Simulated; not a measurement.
Gas-phase electronic energies from the program, PBE0-D4/def2-TZVP geometries. CCSD(T)/CBS is the MP2 limit (def2-TZVPP, def2-QZVPP) plus CCSD(T) − MP2 in def2-TZVPP, frozen cores. This one scheme is used for every species. Functionals use def2-TZVPP. Each species was taken in one conformer, which may not be the lowest.

`C#C[SiH2][AlH][SiH3]` + NH₃ → `C#C[SiH2]N` + `[AlH2][SiH3]`  (cleavage of the Si–Al bond)

`C#C[SiH2][AlH][SiH3]`:

```xyz
12

C    -0.120    1.288    1.464
C     0.317    1.722    0.394
Si    1.107    1.388   -1.236
Al    0.795   -0.486    0.335
Si   -1.184   -1.836   -0.143
H    -0.580    1.248    2.429
H     2.354    2.183   -1.342
H     0.146    1.745   -2.308
H     2.082   -0.857    1.183
H    -1.860   -2.332    1.092
H    -2.189   -1.029   -0.895
H    -0.866   -3.034   -0.973
```

NH₃:

```xyz
4

N    -0.233    0.144   -0.068
H    -0.339   -0.849   -0.240
H     0.570    0.453   -0.603
H     0.002    0.252    0.911
```

`C#C[SiH2]N`:

Cartesian coordinates in Å:
```
C 1.236 -0.331 2.055
C 0.460 -0.333 1.131
Si -0.708 -0.321 -0.286
N -0.279 0.715 -1.580
H 1.920 -0.332 2.873
H -2.021 0.119 0.241
H -0.769 -1.708 -0.806
H 0.504 0.478 -2.169
H -0.344 1.714 -1.460
```

`[AlH2][SiH3]`:

Z-matrix (Å, degrees):
```
Si
Al 1 2.457
H 1 1.490 2 113.4
H 1 1.492 2 110.7 3 -121.0
H 1 1.492 2 110.6 3 120.9
H 2 1.589 1 121.5 3 0.3
H 2 1.589 1 119.5 3 -179.7
```

```json
{"level": "BLYP-D4", "ΔE (kcal/mol)": "-5.5"}
{"level": "r2SCAN-D4", "ΔE (kcal/mol)": "-0.8"}
{"level": "r2SCANh-D4", "ΔE (kcal/mol)": "-1.5"}
{"level": "BLYP", "ΔE (kcal/mol)": "-8.4"}
{"level": "r2SCAN", "ΔE (kcal/mol)": "-1.2"}
{"level": "r2SCANh", "ΔE (kcal/mol)": "-2.0"}
{"level": "CCSD/def2-SVP", "ΔE (kcal/mol)": "-8.7"}
{"level": "MP2/def2-TZVPP", "ΔE (kcal/mol)": "-6.8"}
```

What does CCSD(T)/CBS give? (Best estimate.)

The calculation gave: -6.3 kcal/mol. The listed levels differ from it by 0.8, 5.5, 4.8, -2.1, 5.1, 4.3, -2.4, -0.5 kcal/mol.

Largest T1 diagnostic among the species: 0.015.

From BLYP to BHLYP (50 % exact exchange), in def2-TZVPP and without D4, ΔE moves by −4.5 kcal/mol. In def2-TZVPP, CCSD(T) changes the Hartree–Fock value by +14.7 kcal/mol (the triples alone add +2.9 kcal/mol) and MP2 changes it by +14.2 kcal/mol.

CCSD(T)/CBS has its own doubt, a few kJ/mol and more with outer-core shells, so smaller differences from it don't rank the levels.

Wall times of runs on species here (4 to 12 atoms): BLYP-D4/def2-TZVPP single point (4 runs), 0.46 to 2.9 s each on 2 to 4 threads; PBE0-D4/def2-TZVPP single point (4 runs), 0.46 to 3.7 s each on 2 to 4 threads; r2SCANh-D4/def2-TZVPP single point (4 runs), 1.2 to 6.5 s each on 2 to 4 threads; CCSD(T)/def2-QZVPP single point (2 runs), 3.9 to 10 s each on 2 threads, plus one NVIDIA H100 GPU for one of the runs; MP2/def2-QZVPP single point (2 runs), 19 to 26 s each on 2 to 4 threads; PBE0-D4/def2-TZVP vibrational analysis (4 runs), 7.5 s to 2.8 min each on 2 to 4 threads. They ran on AMD EPYC 7R13 or Intel Xeon Platinum 8259CL (where recorded). Some hosts and some GPUs were shared, and the program was a development build.
